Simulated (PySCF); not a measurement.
The same groups moved round the core (norbornane formyl+boryl). Gas-phase values, no solvent. One relaxed conformer stands for each flexible species; it need not be the lowest. Strings in code marks are SMILES.

The numbers are results of PBE-D3(BJ)/def2-TZVP // PBE0-D4/def2-SVP in PySCF, not measurements. All candidates: neutral, multiplicity 1. Excitations are Tamm–Dancoff values on a coarser integration grid. The basis has no diffuse functions, so Rydberg states are missing or too high.

```json
{
  "S1 excitation (TDA)": "3.56 eV",
  "HOMO": "-5.85 eV",
  "LUMO": "-2.41 eV"
}
```

Question: Name which member has these values.
(A) `B[C@@]12CC[C@@H](C[C@@H]1C=O)C2`
(B) `B[C@@H]1[C@H]2CC[C@]1(C=O)CC2`
(C) `B[C@@H]1[C@@H]2CC[C@H]1[C@@H](C=O)C2`
(D) `B[C@@H]1C[C@H]2CC[C@@H]1[C@H]2C=O`

Answer: A, `B[C@@]12CC[C@@H](C[C@@H]1C=O)C2`. The others give `B[C@@H]1[C@H]2CC[C@]1(C=O)CC2`: 3.09 eV, -5.70 eV, -2.62 eV; `B[C@@H]1[C@@H]2CC[C@H]1[C@@H](C=O)C2`: 3.22 eV, -5.77 eV, -2.56 eV; `B[C@@H]1C[C@H]2CC[C@@H]1[C@H]2C=O`: 4.20 eV, -6.27 eV, -2.35 eV
